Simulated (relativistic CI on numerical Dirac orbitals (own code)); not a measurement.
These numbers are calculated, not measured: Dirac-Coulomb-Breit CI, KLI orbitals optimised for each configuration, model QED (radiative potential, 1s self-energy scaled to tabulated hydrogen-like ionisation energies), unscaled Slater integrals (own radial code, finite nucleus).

The strongest absorption lines from the ground level of an ion, among the configurations computed and to levels below about 649 eV (vacuum wavelength in nm, gf): 2.2462 (4.3e-09), 2.2990 (1.3e-09), 2.3379 (3e-09), 4.5245 (0.23), 5.6645 (0.99), 7.7126 (4.7), 10.664 (2.8), 13.409 (0.0085).

**Question.** Which ion is it?
A. Th²²⁺
B. Th²⁰⁺
C. Th²⁴⁺
D. Rn¹⁸⁺

**Answer.** A. Th²²⁺ has 68 electrons and the ground level 5s2 5p6 1S_0; the strongest line goes to 5s2 5p5 5d 1P°_1. The pattern of lines fixes the number of electrons, and along that sequence the line energies rise steadily with the charge (about as its square where n changes within one kind of shell, about linearly where n is kept but much faster in heavy ions where fine structure, which grows about as Z⁴, sets the gap, and irregularly where shells cross), which fixes Z. Configurations outside the model, such as inner-shell arrays, can give stronger lines. At this charge energies of transitions that change n are usually good to better than 1 %, and those within a shell (Δn = 0) to a few per cent.

LS names give the leading component of a level, which can be under half, so a name can repeat, a term be missing and a line seem to break the LS rules.

Run time: the run behind this needed 1.6 s (wall time) on one thread of Arm Neoverse V1. The host was shared with other jobs, which can slow a run.
